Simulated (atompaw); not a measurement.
**Ho: PAW (atompaw) pseudisation with PBE, scalar-relativistic reference atom.**

Ho, PAW, made with atompaw 4.2.0.5 (PBE, scalar-relativistic). Core [Kr], reference 4d10 4f11 5s2 5p6 5d0 6s1.5 6p0 (charge +0.5). Waves: 5s (bound): rc 1.55 bohr; 6s (bound): rc 1.90 bohr; 5p (bound): rc 2.25 bohr; 6p (bound, empty): rc 2.25 bohr; 4d (bound): rc 0.65 bohr; 5d (bound, empty): rc 2.25 bohr; 4f (bound): rc 0.95 bohr; 4f channel at 0.05 Ry: rc 0.95 bohr. Local part: troulliermartins scheme with l = 4 at 0 Ry, radius 1.65 bohr. Core correction: smooth core density matched at 1.20 bohr. Augmentation charge: sinc compensation charge, radius 1.70 bohr; PAW radius 2.25 bohr; waves and projectors: custom polynom2 7 10 vanderbiltortho.

All-electron outer shells of the reference configuration (PBE, scalar-relativistic, ld1.x):

| shell | level (eV) | outermost node (bohr) | outermost maximum (bohr) |
| --- | --- | --- | --- |
| 4s | -412.61 | 0.27 | 0.48 |
| 4p | -306.08 | 0.27 | 0.51 |
| 4d | -162.24 | 0.25 | 0.53 |
| 5s | -53.50 | 0.61 | 1.14 |
| 5p | -28.99 | 0.66 | 1.29 |
| 6s | -6.28 | 1.54 | 3.30 |
| 4f | -6.24 | – | 0.53 |
| 5d | -3.75 | 0.75 | 2.06 |
| 6p | -3.20 | 1.88 | 4.41 |

(1) Does this generation succeed?

Results:

(1) No. atompaw 4.2.0.5 stopped with "atompaw: The overlap operator has at least one negative eigenvalue!": the overlap operator built from these waves and projectors is not positive definite.

The atompaw run behind this lasted 29 s of wall time on one thread (processor not recorded).
